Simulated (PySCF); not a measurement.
This PySCF input asks for the NMR shieldings of `CCC(C)(C)[SiH2][SeH]`, C5H14SeSi; the geometry comes from GFN2-xTB.

```python
import basis_set_exchange as bse
import numpy as np
from pyscf import gto, dft
from pyscf.prop import nmr

atoms = """
C    -1.313043    1.501751   -0.900073
C    -1.108485    0.610810    0.317333
C    -0.070649   -0.506287    0.142473
C     0.033509   -1.257977    1.473038
C    -0.500463   -1.492960   -0.940381
Si    1.657495    0.195317   -0.286984
Se    2.030231    1.937688    1.153074
H    -1.667093    0.930336   -1.754388
H    -0.384246    1.999977   -1.172650
H    -2.051237    2.269226   -0.676502
H    -2.065875    0.159429    0.595816
H    -0.793721    1.242134    1.157601
H    -0.938727   -1.658464    1.759569
H     0.733385   -2.088480    1.400922
H     0.369278   -0.592135    2.267678
H     0.195444   -2.328018   -0.990404
H    -1.490898   -1.889950   -0.719551
H    -0.529041   -1.025360   -1.920619
H     2.700691   -0.805632   -0.049882
H     1.781039    0.694349   -1.658358
H     3.403485    2.121188    0.801815
"""
names = dict.fromkeys(["C", "Si", "Se", "H"], "pcSseg-1")
basis = {el: gto.basis.parse(bse.get_basis(n, elements=[el], fmt="nwchem")) for el, n in names.items()}
mol = gto.M(atom=atoms, basis=basis, charge=0, verbose=0)
mf = dft.RKS(mol, xc="PBE0")
mf.grids.level = 2
mf.grids.alignment = dft.numint.BLKSIZE   # the property module wants whole blocks of grid points
mf.conv_tol = 1e-9
mf.kernel()

calc = nmr.RKS(mf)   # GIAO
C = mf.mo_coeff
Co = C[:, mf.mo_occ > 0]
resp = mf.gen_response(singlet=True, hermi=2)
def vind(x):   # induced exchange potential for any number of trial vectors
    d = np.einsum("pi,xij,qj->xpq", C, 2 * x.reshape(-1, C.shape[1], Co.shape[1]), Co, optimize=True)
    return np.einsum("xpq,pi,qj->xij", resp(d - d.transpose(0, 2, 1)), C, Co, optimize=True).ravel()
mo1, _ = nmr.rhf.solve_mo1(calc, with_cphf=vind)
sigma = calc.kernel(mo1)
for i, s in enumerate(sigma):   # ppm
    print("%2d %-2s %9.2f" % (i, mol.atom_pure_symbol(i), np.trace(s) / 3))
```

Q: What does it print?

A: 
```
 0 C     173.05
 1 C     148.87
 2 C     160.64
 3 C     156.25
 4 C     162.23
 5 Si    367.76
 6 Se   2318.76
 7 H      30.58
 8 H      30.59
 9 H      30.54
10 H      30.66
11 H      30.10
12 H      30.82
13 H      30.61
14 H      30.09
15 H      30.68
16 H      30.96
17 H      30.22
18 H      27.03
19 H      26.67
20 H      32.12
```

These numbers come from an equivalent density-fitted implementation of the same equations, which agrees with the script to about 0.01 ppm for H and up to a few tenths of a ppm for heavy atoms, so last digits may differ.

Relativistic effects, spin–orbit coupling among them, are left out; they matter for Se and for the light atoms bonded to it.

Size and cost of the density-fitted run: 220 basis functions, 88 s wall time on 1 thread of an Arm Neoverse N1, shared host; peak memory 1.1 GiB.
